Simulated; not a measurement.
The nuclear charge of neutral neptunium is varied continuously with 93 electrons held in [Rn] 5f4 6d1 7s2. Calculated with a radial shooting solver on a logarithmic mesh with Libxc functionals: Dirac Kohn-Sham, PBEsol, spin-unpolarised, spherical densities, point nucleus; open shells fill j = l - 1/2 first. By the Hellmann-Feynman theorem dE/dZ = E(electron-nucleus)/Z, the electronic potential at the nucleus.

| Z | E (hartree) | E(electron-nucleus)/Z (hartree) | HOMO | e(HOMO) (eV) | <r> HOMO (bohr) |
|---|---|---|---|---|---|
| 92.75 | -28671.8911 | -800.324 | 6d3/2 | -0.942 | 3.405 |
| 93 | -28872.4582 | -804.214 | 6d3/2 | -2.490 | 3.142 |
| 93.25 | -29073.9989 | -808.114 | 6d3/2 | -4.225 | 2.954 |
| 93.5 | -29276.5161 | -812.026 | 6d3/2 | -6.117 | 2.807 |
| 93.75 | -29480.0129 | -815.951 | 6d3/2 | -8.146 | 2.687 |
| 94 | -29684.4928 | -819.891 | 6d3/2 | -10.300 | 2.586 |

The central difference of E at Z = 93 is -804.216 hartree, to compare with the third column; the second derivative is -15.6 hartree.

Time and hardware: 6 timed runs behind this needed 0.23 to 0.24 s of wall time each (median 0.23 s), on one thread (processor not recorded).
